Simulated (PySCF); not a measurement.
**Po²⁺: ionisation energy**

Po²⁺ [Xe] 4f14 5d10 6s2 6p2 (3P) → Po³⁺ [Xe] 4f14 5d10 6s2 6p1 (2P), as a difference of total energies. Calculation: PySCF 2.14, in def2-TZVPPD with the def2 core potential (60 electrons); scalar relativity through the core potential. Correlated levels: valence: 5s2 5p6 5d10 frozen; valence and next inner shell: nothing frozen outside the core potential. The calculations carry no spin-orbit coupling.

**Question.** Order these methods by the ionisation energy they give, lowest first.
A. MP2 (valence and next inner shell)
B. PBE0
C. B3LYP
D. M06-2X

**Answer.** A (26.093 eV), B (26.185 eV), C (26.206 eV), D (26.230 eV).

Spin-orbit coupling is strong in these open shells (close to jj coupling). The scalar numbers leave it out and a first-order estimate fails, so it can dominate the gap to the real levels.

Errors of the correlated levels include the incompleteness of this basis and the frozen core.

For comparison: 27.3 ± 0.7 eV (semi-empirical (NIST evaluation); NIST Atomic Spectra Database, ionization energies).
